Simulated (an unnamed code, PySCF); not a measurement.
AlH6O3P, neutral, multiplicity 1. Atoms are numbered in the order given.

```xyz
11

Al     0.0000     0.0000     0.7012
O      1.6435    -0.4515     0.9236
H      1.8727    -1.3088     1.2855
O     -1.2128    -1.1976     0.9236
H     -2.0698    -0.9674     1.2855
O     -0.4308     1.6491     0.9236
H      0.1971     2.2762     1.2855
P      0.0000     0.0000    -1.8375
H      0.2296    -1.2180    -2.5254
H      0.9400     0.8078    -2.5254
H     -1.1696     0.4102    -2.5254
```

The structure is a stationary point at PBE0-D3(BJ)/def2-SVP. The structure was generated by enumeration; whether it is a known compound was not checked. Other conformers were not sampled.

Vertical ionisation energy (IE) and electron affinity (EA) in eV. Rows of orbital energies are one-electron estimates. Where ΔSCF, EOM or ADC give a negative EA the extra electron is unbound and the value depends on the basis.

| level | IE | EA |
|---|---|---|
| −ε(HOMO), −ε(LUMO), B3LYP/def2-TZVP (PySCF) | 7.69 | 0.19 |
| −ε(HOMO), −ε(LUMO), PBE/def2-TZVP (PySCF) | ? | ? |
| ΔSCF, CAM-B3LYP/def2-SVPD (unnamed code), final states of multiplicity 2 and 2 | 10.31 | -0.86 |
| ΔSCF, PBE/def2-SVPD (unnamed code), final states of multiplicity 2 and 2 | 9.35 | -0.56 |

Question: Fill in the missing entries. (An estimate is asked for; the answer gives what the named calculation found.)

Answer: 
- −ε(HOMO), −ε(LUMO), PBE/def2-TZVP (PySCF), IE: 6.39
- −ε(HOMO), −ε(LUMO), PBE/def2-TZVP (PySCF), EA: 0.88

Question: What vertical singlet–triplet gap does ΔSCF give with CAM-B3LYP/def2-SVPD (unnamed code) and with PBE/def2-SVPD (unnamed code)? (Estimate from the structure and the level; the computed values follow.)

Answer: 6.64 and 5.73 eV (triplet above singlet where positive).
